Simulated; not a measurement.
The numbers below are computed, except where a source is named.
Kinetic energies: the exact non-interacting value of the Kohn-Sham orbitals and orbital-free approximations, as 100 (|E| - |E exact|)/|E exact|, negative where the magnitude is too small. Species: Pb4+ [Xe] 4f14 5d10; P [Ne] 3s2 3p3; Ba+ [Xe] 6s1; Xe [Xe]; Mn23+ [He]. Level of theory: non-relativistic Kohn-Sham, LDA (Slater exchange, Perdew-Wang correlation), spin-polarised, spherical densities, point nucleus (a radial shooting solver on a logarithmic mesh with Libxc functionals). Every spin shell is full or empty, so the densities are truly spherical. Functionals are evaluated on that one density, not self-consistently.

| functional | Pb4+ | P | Ba+ | Xe | Mn23+ |
|---|---|---|---|---|---|
| exact (hartree) | 19509.5 | 339.244 | 7876.04 | 7225.10 | 607.359 |
| Thomas-Fermi | -4.58 | -7.39 | -5.16 | -5.19 | -8.37 |
| von Weizsacker | -64.91 | -38.24 | -59.99 | -59.52 | 0.00 |
| TF + vW | +30.51 | +54.38 | +34.86 | +35.29 | +91.63 |
| TF + vW/9 | -0.68 | -0.52 | -0.71 | -0.69 | +2.74 |
| TF + vW/5 | +2.44 | +4.97 | +2.85 | +2.91 | +11.63 |
| LC94 | +0.02 | +0.16 | +0.03 | +0.05 | +2.23 |
| APBEK | +0.05 | +0.29 | +0.08 | +0.10 | +2.08 |
| Perdew 92 | -0.67 | -0.51 | -0.70 | -0.68 | +2.76 |
| Thakkar | -0.79 | -0.03 | -0.65 | -0.62 | +2.43 |
| LKT | +15.76 | +31.24 | +18.31 | +18.58 | +62.58 |
| PG1 | +12.28 | +25.34 | +14.35 | +14.57 | +55.26 |
| DePristo-Kress | -0.20 | +0.05 | -0.15 | -0.12 | +2.92 |

Run times: 5 timed runs behind this took 0.15 to 0.43 s of wall time each (median 0.36 s), on one thread (processor not recorded).
